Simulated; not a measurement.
Breaking the Ge1–H2 bond in GeH2O (SMILES [OH][GeH]) (multiplicity 1 held, fragments rigid). Energies count from the point at 1.623 Å.
Geometry at that point (charge 0, multiplicity 1):
```
atom    x (Å)    y (Å)    z (Å)
----  -------  -------  -------
Ge    -0.2353  -0.2010   0.2473
H     -1.4109  -0.0317  -0.8587
O      1.0252   0.6808  -0.6889
H      0.7380   1.0157  -1.5451
```

Restricted levels (R-, RO-) in cc, def2 and unpolarised 6-31G sets keep to the state of the molecule at rest. Active spaces are followed from a long bond inwards. Curves can end on different states.

Cores are frozen in the correlated methods. Filled d and f shells under p-block atoms count as core.

Run with Gaussian orbitals. Each number belongs to the level named beside it.

R-PBE/cc-pVTZ gives 3.883 eV for the energy at R = 5.194 Å.

**Question.** How do the other levels lie against it? Give each less PBE: R-r2SCAN/cc-pVTZ, R-B3LYP/cc-pVTZ, R-wB97X-V/cc-pVTZ, R-MP2/cc-pVTZ, R-CCSD(T)/cc-pVTZ, SC-NEVPT2 on CASSCF(2,2)/cc-pVTZ, FIC-MRCISD+Q on CASSCF(2,2)/cc-pVTZ.

**Answer.** R-r2SCAN/cc-pVTZ 0.347; R-B3LYP/cc-pVTZ 0.401; R-wB97X-V/cc-pVTZ 1.659; R-MP2/cc-pVTZ 0.591; R-CCSD(T)/cc-pVTZ -1.721; SC-NEVPT2 on CASSCF(2,2)/cc-pVTZ -0.988; FIC-MRCISD+Q on CASSCF(2,2)/cc-pVTZ -0.794 eV. 4 of 7 lie above PBE; the widest gap is to R-CCSD(T)/cc-pVTZ. With the bond this long, CCSD(T) on a closed-shell reference breaks down and falls well below both multireference levels: its value is a failure of the method, not the bond's true energy.

Doubts at one or more of the structures used: a restricted determinant that unrestricted orbitals would lower (R-PBE/cc-pVTZ, R-r2SCAN/cc-pVTZ, R-B3LYP/cc-pVTZ, R-wB97X-V/cc-pVTZ, R-MP2/cc-pVTZ, R-CCSD(T)/cc-pVTZ); other coupled-cluster roots lie near (R-CCSD(T)/cc-pVTZ); T1 above 0.05 (R-CCSD(T)/cc-pVTZ).
